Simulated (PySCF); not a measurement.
## Cm⁺: ionisation energy

Cm⁺ [Rn] 5f7 7s2 (8S) → Cm²⁺ [Rn] 5f8 (7F), as a difference of total energies. Computed with PySCF 2.14 in cc-pwCVTZ-X2C, with scalar relativity by spin-free X2C-1e. Correlated levels: valence: [Xe] 4f14 5d10 frozen; valence and next inner shell: [Kr] 4d10 4f14 frozen. The calculations carry no spin-orbit coupling.

| method | ionisation energy (eV) |
| --- | --- |
| UHF | 13.504 |
| LDA | 12.286 |
| PBE | 11.929 |
| PBE0 | 12.218 |
| r2SCAN | 11.573 |
| MP2 (valence) | 12.689 |
| SCS-MP2 (valence) | 12.310 |
| MP2 (valence and next inner shell) | 12.811 |
| SCS-MP2 (valence and next inner shell) | 12.645 |

Question: How much does correlation contribute at MP2 (valence and next inner shell)?

Answer: 12.811 − (13.504) = -0.693 eV, measured against UHF.

A first-order spin-orbit estimate (lowest level to lowest level, LS coupling) adds -0.589 eV.

For comparison: 12.4 ± 0.4 eV (semi-empirical (NIST evaluation); NIST Atomic Spectra Database, ionization energies).
